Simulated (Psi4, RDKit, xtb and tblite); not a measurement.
Torsional profile of C₆H₇BO₂, SMILES OB(O)c1ccccc1. Scanned: dihedral H10–O1–B2–O3 and dihedral O1–B2–C4–C5; all other coordinates were relaxed at GFN2-xTB. Points at φ and −φ are mirror images. Heavy atoms are numbered in the order of the SMILES OB(O)c1ccccc1, hydrogens after them in the order of the atoms that carry them; the mirror image has the same energies with the sign of each dihedral reversed.

- GFN2-xTB (xtb and tblite)
- PBE/def2-SVP // GFN2-xTB (Psi4)
- PBE-D3(BJ)/def2-SVP // GFN2-xTB (Psi4)
- UFF // GFN2-xTB (RDKit)

Energies in kcal/mol at chosen points (x: dihedral H10–O1–B2–O3 (°); y: dihedral O1–B2–C4–C5 (°)), relative to x = -90, y = 180:

```csv
method,"(-30, -30)","(90, 0)","(30, 120)","(180, 30)","(30, 90)","(-90, -150)","(0, 0)"
GFN2-xTB,-9.0,0.0,-7.7,-7.6,-7.2,0.2,-11.7
PBE/def2-SVP,-7.7,0.0,-5.0,-7.6,-4.0,0.5,-10.3
PBE-D3(BJ)/def2-SVP,-7.6,0.0,-4.9,-7.7,-3.8,0.5,-10.2
UFF,5.8,0.0,10.3,10.3,12.6,0.5,7.6
```
